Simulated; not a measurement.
All-electron atom: the caesium ion Cs25+ in [Ar] 3d9 4s2 4f1 (not the ground configuration).

Calculated with a radial shooting solver on a logarithmic mesh with Libxc functionals: Dirac Kohn-Sham, LDA (Slater exchange, Perdew-Wang correlation), spin-unpolarised, spherical densities, point nucleus; open shells fill j = l - 1/2 first.

Energy parts (eV):
| part | energy |
|---|---|
| total | -202852.91 |
| kinetic | 216514.70 |
| electron-nucleus | -467656.42 |
| Hartree | 52545.91 |
| exchange-correlation | -4257.09 |

Orbitals (lengths in bohr, moments of r in powers of bohr):
| orbital | occ. | eigenvalue (eV) | <1/r> | <r^4> | small-component weight |
|---|---|---|---|---|---|
| 1s1/2 | 2 | -36599.31 | 59.36 | 2.251e-06 | 4.11e-02 |
| 2s1/2 | 2 | -6448.847 | 13.94 | 0.0003732 | 8.89e-03 |
| 2p1/2 | 2 | -6124.796 | 13.92 | 0.0002361 | 8.92e-03 |
| 2p3/2 | 4 | -5771.247 | 12.75 | 0.0002871 | 8.44e-03 |
| 3s1/2 | 2 | -1941.815 | 5.103 | 0.01445 | 2.79e-03 |
| 3p1/2 | 2 | -1807.789 | 5.027 | 0.01334 | 2.74e-03 |
| 3p3/2 | 4 | -1736.386 | 4.736 | 0.01536 | 2.61e-03 |
| 3d3/2 | 4 | -1504.914 | 4.611 | 0.01136 | 2.50e-03 |
| 3d5/2 | 5 | -1489.305 | 4.536 | 0.01186 | 2.46e-03 |
| 4s1/2 | 2 | -875.1217 | 2.393 | 0.2376 | 1.11e-03 |
| 4p1/2 | 0 | -821.7468 | 2.331 | 0.2496 | 1.07e-03 |
| 4p3/2 | 0 | -800.6513 | 2.241 | 0.2759 | 1.04e-03 |
| 4d3/2 | 0 | -712.5431 | 2.129 | 0.2904 | 9.55e-04 |
| 4d5/2 | 0 | -708.0727 | 2.108 | 0.2984 | 9.46e-04 |
| 4f5/2 | 1 | -610.3333 | 1.901 | 0.2609 | 7.68e-04 |
| 4f7/2 | 0 | -609.3455 | 1.894 | 0.2632 | 7.65e-04 |
| 5s1/2 | 0 | -497.6610 | 1.394 | 1.965 | 5.98e-04 |
| 5f5/2 | 0 | -378.4363 | 1.168 | 2.806 | 4.55e-04 |
| 5f7/2 | 0 | -377.9239 | 1.165 | 2.824 | 4.54e-04 |

The highest occupied level is 4f5/2 at -610.33 eV. The configuration is held as typed, so some empty levels lie below it. Summed over all electrons, <r^2> = 2.850 bohr^2, which gives a Langevin (diamagnetic) susceptibility term of -2.26 x 10^-6 cm^3/mol. The density falls to 0.001 e/bohr^3 at r = 1.41 bohr.

Timing: the run behind this took 0.12 s of wall time on one thread (processor not recorded).
